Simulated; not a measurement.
Reactions of CH6FInOSi (`[CH3][In]([F])[O][SiH3]`).

Calculated with an electronic-structure code (gas phase, PBE0-D4/def2-TZVP geometries, no zero-point term in ΔE). CCSD(T)/CBS is the MP2 limit (def2-TZVPP, def2-QZVPP) plus CCSD(T) − MP2 in def2-TZVPP, frozen cores. This one scheme is used for every species. Elements past krypton have def2 core potentials. For Br, In outer-core shells are correlated without core-valence functions, which leaves a few kJ/mol of doubt a bond. Scalar relativity is left out up to krypton. One conformer a species, not always the lowest.

Q: Order these by ΔE at CCSD(T)/CBS, lowest first. (An estimate is asked.)
A. `[CH3][In]([F])[O][SiH3]` + CH₃NH₂ → `C[NH][In]([CH3])[F]` + `O[SiH3]`
B. `[CH3][In]([F])[O][SiH3]` → `[CH3][In]([OH])[F]` + `[SiH2]`
C. `[CH3][In]([F])[O][SiH3]` + H–F → `[F][In]([F])[O][SiH3]` + CH₄
D. `[CH3][In]([F])[O][SiH3]` + `CO[Si](O)(Cl)Br` → `[F][In]([Cl])[O][SiH3]` + `CO[Si](C)(O)Br`
E. `[CH3][In]([F])[O][SiH3]` + H₂O → `[CH3][In]([OH])[F]` + `O[SiH3]`
F. `[CH3][In]([F])[O][SiH3]` + `CNC` → `C[N](C)[In]([CH3])[O][SiH3]` + H–F
G. `[CH3][In]([F])[O][SiH3]` → `O[CH2][In]([F])[SiH3]`

A: C (-0.38 eV), D (-0.12 eV), E (+0.27 eV), A (+0.40 eV), F (+0.48 eV), G (+2.35 eV), B (+3.56 eV).

Largest T1 diagnostic: 0.017, for `[F][In]([F])[O][SiH3]`.

Wall times of runs on species here (2 to 12 atoms): CCSD(T)/def2-QZVPP single point (4 runs), 0.75 to 4.8 s each on 2 threads; PBE0-D4/def2-TZVP vibrational analysis (12 runs), 0.8 s to 3.1 min each on 2 to 4 threads, plus one NVIDIA H100 GPU for 2 of the runs. The processor was Arm Neoverse V2 (where recorded). Some hosts and some GPUs were shared, and the program was a development build.
